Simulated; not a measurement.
`N=C([SeH])[SiH2]Cl` + `CO[SiH2]Cl` → `Cl[SiH2]O[SiH2]Cl` + `CC(=N)[SeH]`  (redistribution)

Calculated with an electronic-structure code (gas phase, PBE0-D4/def2-TZVP geometries, no zero-point term in ΔE). CCSD(T)/CBS is the MP2 limit (def2-TZVPP, def2-QZVPP) plus CCSD(T) − MP2 in def2-TZVPP, frozen cores. DFT in def2-TZVPP. B3LYP here is the variant with VWN-RPA as its local correlation; programs differ in this. For Se outer-core shells are correlated without core-valence functions, which leaves a few kJ/mol of doubt a bond. Scalar relativity is left out up to krypton. Each species was taken in one conformer, which may not be the lowest.

`N=C([SeH])[SiH2]Cl`:

Z-matrix (Å, degrees):
```
Si
Cl 1 2.050
C 1 1.887 2 107.3
H 1 1.480 2 109.3 3 -119.4
H 1 1.480 2 109.3 3 119.4
Se 3 1.921 1 115.0 2 -179.9
N 3 1.261 1 127.7 2 0.1
H 6 1.472 3 94.5 1 -0.1
H 7 1.022 3 111.3 1 0.0
```

`CO[SiH2]Cl`:

```xyz
9

C     0.663   -0.449    1.127
O     0.303    0.669    0.342
Si   -0.665    0.602   -0.962
Cl    0.165   -0.566   -2.438
H     1.177   -0.084    2.017
H     1.337   -1.111    0.575
H    -0.218   -1.020    1.439
H    -0.795    1.981   -1.467
H    -1.968   -0.023   -0.631
```

`Cl[SiH2]O[SiH2]Cl`:

Cartesian coordinates in Å:
```
Cl 0.117 -2.339 -1.194
Si -1.155 -0.996 -0.314
O -0.303 0.078 0.564
Si 1.017 1.031 0.571
Cl 1.181 2.004 -1.225
H -1.895 -0.306 -1.390
H -2.043 -1.733 0.604
H 0.844 2.042 1.631
H 2.236 0.218 0.754
```

`CC(=N)[SeH]`:

Cartesian coordinates in Å:
```
C -0.956 0.423 -0.044
C 0.250 -0.404 0.256
N 0.206 -1.361 1.071
Se 1.876 0.086 -0.681
H -1.199 0.372 -1.108
H -0.774 1.471 0.205
H -1.796 0.048 0.540
H 1.095 -1.844 1.187
H 1.298 1.210 -1.425
```

| level | ΔE (kJ/mol) | difference from CCSD(T)/CBS |
| --- | --- | --- |
| r2SCAN-D4 | -196.6 | 2.1 |
| PBE0-D4 | -189.5 | 9.2 |
| B3LYP-D4 | -192.4 | 6.3 |
| ωB97X-V | -193.8 | 4.9 |
| ωB97M-V | -195.1 | 3.6 |
| B2PLYP | -197.8 | 0.9 |
| PBE | -179.6 | 19.1 |
| r2SCAN | -196.6 | 2.1 |
| PBE0 | -189.7 | 9.0 |
| HF/def2-TZVPP | -213.7 | -15.0 |
| MP2/def2-TZVPP | -204.2 | -5.5 |
| SCS-MP2/def2-TZVPP | -202.1 | -3.4 |
| CCSD/def2-TZVPP | -200.5 | -1.8 |
| CCSD(T)/def2-TZVPP | -197.0 | 1.7 |
| HF/CBS(def2) | -215.5 | -16.8 |
| MP2/CBS(def2) | -205.9 | -7.2 |
| CCSD(T)/CBS | -198.7 | 0 |

Largest T1 diagnostic among the species: 0.012.

From PBE to PBE0 (25 % exact exchange), in def2-TZVPP and without D4, ΔE moves by −10.1 kJ/mol. In def2-TZVPP, CCSD(T) changes the Hartree–Fock value by +16.8 kJ/mol (the triples alone add +3.5 kJ/mol) and MP2 changes it by +9.5 kJ/mol.

CCSD(T)/CBS has its own doubt, a few kJ/mol and more with outer-core shells, so smaller differences from it don't rank the levels.

Wall-clock times of runs on species here (9 atoms): r2SCAN-D4/def2-TZVPP single point (4 runs), 3.7 to 7.5 s each; B3LYP-D4/def2-TZVPP single point (4 runs), 3.2 to 7.5 s each; wB97X-V/def2-TZVPP single point (4 runs), 5.5 to 12 s each; wB97M-V/def2-TZVPP single point (4 runs), 8 to 17 s each; PBE0-D4/def2-TZVP relaxation (4 runs), 16 to 58 s each; PBE0-D4/def2-TZVP vibrational analysis (3 runs), 84 s to 2 min each. They ran on 2 to 4 threads of Arm Neoverse V1 or Arm Neoverse V2 (where recorded). Some hosts were shared, so the times are rough. The program was a development build.
